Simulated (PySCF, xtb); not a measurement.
Al(H)(Cl)2(OH2) (AlCl2H3O), SMILES O.[Cl][AlH][Cl] (of its parts, which are bonded in the computed structure), neutral, multiplicity 1.

xtb with GFN2-xTB at its own geometry gives an orbital gap of 7.20 eV and a dipole moment of 5.92 D.

Coordinates come from a PBE0-D3(BJ)/def2-SVP optimisation.

**Question.** What does PySCF with PBE/def2-TZVP give? (An estimate is asked for; the answer gives what the named calculation found.)

**Answer.** gap 5.86 eV (levels -7.28 and -1.42 eV), dipole 4.09 D.
